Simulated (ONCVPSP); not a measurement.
**An odd input for ONCVPSP 4.0.1 (xenon)**

Command:

```bash
oncvpsp.x < Xe.dat > Xe.out
```

Input:

```
# ATOM AND REFERENCE CONFIGURATION
# atsym  z   nc   nv     iexc    psfile
  Xe 54.00    9    2        4      upf
#
#   n    l    f
    1    0    2.00
    2    0    2.00
    2    1    6.00
    3    0    2.00
    3    1    6.00
    3    2   10.00
    4    0    2.00
    4    1    6.00
    4    2   10.00
    5    0    2.00
    5    1    4.00
#
# PSEUDOPOTENTIAL AND OPTIMIZATION
# lmax
    2
#
#   l,   rc,      ep,       ncon, nbas, qcut
    0    1.50    0.00    3    6    3.30
    1    1.75    0.00    3    8    5.30
    2    1.80    0.15    4    8    5.10
#
# LOCAL POTENTIAL
# lloc, lpopt,  rc(5),   dvloc0
    4    5    1.35    0.00
#
# VANDERBILT-KLEINMAN-BYLANDER PROJECTORs
# l, nproj, debl
    0    2    3.00
    1    2    2.00
    2    2    1.50
#
# MODEL CORE CHARGE
# icmod, fcfact, rcfact
    3    3.50    1.10
#
# LOG DERIVATIVE ANALYSIS
# epsh1, epsh2, depsh
   -3.00    5.00    0.02
#
# OUTPUT GRID
# rlmax, drl
    1.00    0.01
#
# TEST CONFIGURATIONS
# ncnf
    4
# nvcnf
#   n    l    f
    2
    5    0    2.00
    5    1    6.00
#
    2
    5    0    2.00
    5    1    5.00
#
    2
    5    0    2.00
    5    1    3.00
#
    2
    5    0    1.00
    5    1    6.00
#
```

This is an input that runs to its end, with one change: rlmax set to 1 bohr. The unchanged file is no sound one. Note: ghosts flagged at negative energy: d at -47.5 eV, s at -14.2 eV; GHOST(+) flagged for p at 70.5 eV. A true bound ghost makes a file unfit for plane-wave use.

Q: How does the run end?

A: The program refuses the input: "test_data: must have rlmax>rcmax".

```
ONCVPSP  (Optimized Norm-Conservinng Vanderbilt PSeudopotential)
scalar-relativistic version 4.0.1

test_data: must have rlmax>rcmax
ERROR: test_data found   1 ERROR; stopping
```
